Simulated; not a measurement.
Minus the highest occupied eigenvalue as an estimate of the ionisation energy, Db to Db14+. The LB94 potential has the -1/r tail that LDA and GGA lack but no energy functional. Method: Dirac Kohn-Sham, LB94 model potential, spin-unpolarised, spherical densities, finite nucleus; open shells fill j = l - 1/2 first; Fermi nuclear charge, rms radius 5.96 fm (estimated from 0.836 A^(1/3) + 0.57 fm); computed with a radial shooting solver on a logarithmic mesh with Libxc functionals.

| species | configuration | HOMO | -e(HOMO) (eV) | <r> (bohr) | IE, NIST (eV) | kind |
|---|---|---|---|---|---|---|
| Db | [Rn] 5f14 6d3 7s2 | 6d3/2 | 7.653 | 2.29 | 6.8 | theory |
| Db+ | [Rn] 5f14 6d2 7s2 | 6d3/2 | 16.681 | 2.11 | 14 | theory |
| Db2+ | [Rn] 5f14 6d2 7s1 | 6d3/2 | 25.683 | 2.03 | 23 | theory |
| Db3+ | [Rn] 5f14 6d2 | 6d3/2 | 35.590 | 1.96 | 33 | theory |
| Db4+ | [Rn] 5f14 6d1 | 6d3/2 | 47.556 | 1.87 | 43 | theory |
| Db5+ | [Rn] 5f14 | 5f7/2 | 84.443 | 0.900 | 86 | theory |
| Db6+ | [Rn] 5f13 | 5f7/2 | 105.13 | 0.879 | 99 | theory |
| Db7+ | [Rn] 5f12 | 5f7/2 | 126.81 | 0.859 | 126 | theory |
| Db8+ | [Rn] 5f11 | 6p3/2 | 146.91 | 1.32 | 145 | theory |
| Db9+ | [Rn] 5f10 | 6p3/2 | 165.99 | 1.29 | 172 | theory |
| Db10+ | [Rn] 5f9 | 6p3/2 | 185.64 | 1.27 | 196 | theory |
| Db11+ | [Rn] 5f8 | 6p3/2 | 205.82 | 1.24 | 221 | theory |
| Db12+ | [Rn] 5f7 | 6p3/2 | 226.52 | 1.22 | 254 | theory |
| Db13+ | [Rn] 5f6 | 6p3/2 | 247.71 | 1.20 | 274 | theory |
| Db14+ | [Rn] 5f5 | 6p3/2 | 269.44 | 1.17 | 307 | theory |

Reference values: NIST Atomic Spectra Database (exp. = measured, semi-emp. = semi-empirical, theory = theoretical value adopted there). Spin polarisation and multiplet splitting are left out.

Beside tabulated values, note that spin-unpolarised runs miss the spin-polarisation part of the exchange energy of open shells.

Run times: 15 timed runs behind this took 0.23 to 5.5 s of wall time each (median 0.25 s), on one thread (processor not recorded).
